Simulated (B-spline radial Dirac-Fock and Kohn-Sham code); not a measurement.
Hs: K-LL lines in intermediate coupling

System: atomic hassium, [Rn] 5f14 6d6 7s2 (predicted ground configuration).

The run's input, task.json:

```json
{"items": [{
  "Z": 108,
  "q": 0,
  "cfg": [[1, 0, 2], [2, 0, 2], [2, 1, 6], [3, 0, 2], [3, 1, 6], [3, 2, 10], [4, 0, 2], [4, 1, 6], [4, 2, 10], [4, 3, 14], [5, 0, 2], [5, 1, 6], [5, 2, 10], [5, 3, 14], [6, 0, 2], [6, 1, 6], [6, 2, 6], [7, 0, 2]],
  "A": 269,
  "rrms": 5.9666,
  "do": ["binding", "quiet", "double"]
}]}
```

Command: `python xray_run.py task.json out`

Calculated with a radial B-spline solver, using multi-electron Dirac-Fock with separately optimised hole states, Breit and Lamb-shift corrections added in first order. The two-hole levels come from diagonalising the Coulomb interaction among the jj configurations; intensities are independent-particle Coulomb rates. Kinetic energies are from the vacuum level. No correlation. Open outer shells are spectators and are not coupled to the holes. The rates lack the Breit term, which in heavy atoms raises K-L1L1 and K-L1L2. Labels follow the leading weight; the literature often keeps the label of the LS limit.

```tsv
kinetic energy (eV)	J	leading jj holes (weight)	leading LS term (weight)	intensity (%)
103050.1	0	L1L1 (1.00)	¹S0 (1.00)	20.2
104102.6	1	L1L2 (1.00)	³P1 (0.66)	31.8
104169.0	0	L1L2 (1.00)	³P0 (1.00)	7.0
105004.1	0	L2L2 (1.00)	³P0 (0.66)	2.0
112834.1	1	L1L3 (1.00)	¹P1 (0.66)	8.0
112972.0	2	L1L3 (1.00)	³P2 (1.00)	3.1
113883.1	2	L2L3 (1.00)	¹D2 (0.67)	22.3
113919.7	1	L2L3 (1.00)	³P1 (1.00)	0.3
122599.4	0	L3L3 (1.00)	¹S0 (0.66)	0.3
122679.0	2	L3L3 (1.00)	³P2 (0.67)	5.0
```

The strongest line, by its leading LS label ³P1, lies at 104102.6 eV. The mean weight of the leading component is 1.00 in jj and 0.80 in LS coupling, so jj labels describe these levels better.
